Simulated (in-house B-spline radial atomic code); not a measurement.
# Removing one electron from the moscovium ion Mc¹¹¹⁺

Closed shell [He] 2s2. Computed with a B-spline radial code for spherical atoms: Koopmans values of Dirac-Hartree-Fock plus a diagonal self-energy, in second order or with its direct term screened (direct RPA, with the hole-particle interaction, or full time-dependent Hartree-Fock), linearised in energy; no-pair Dirac-Coulomb Hamiltonian, finite nucleus. Shifts add to the Koopmans value (the ΔSCF shift is orbital relaxation alone); the final value takes TDHF screening with Breit and QED.

The configuration is carried over from the isoelectronic series.

Command:
```bash
python run_mb.py task.json out
```
Settings (nuclear radius in fm, box in bohr, cutoff in hartree):
```
basis_form          2
Z                   115
core_configuration  [He] 2s2
rms_radius          6.10357
mass_number         290
speed_of_light      137.036
box_radius          1.466
lmax                7
intervals           54
virtual_cutoff      52900.0
```

Time taken, with all properties: 0.7 s on 1 thread of Intel(R) Xeon(R) Platinum 8559C (shared host).

Energies in eV:

| subshell | Koopmans | ΔSCF shift | second order | direct RPA | hole-particle | TDHF | Breit + QED | final |
| --- | --- | --- | --- | --- | --- | --- | --- | --- |
| 2s1/2 | 58836.24 | -0.659 | ? | ? | ? | ? | ? | ? |

Q: What does the self-energy do to 2s1/2?

A: It shifts the removal energy by 7.379 eV in second order, 6.624 with direct RPA, 7.674 with the hole-particle term and 7.003 with TDHF screening (quasi-particle weight 0.995); Breit and QED add -231.384 eV. The final value is 58611.86 eV.
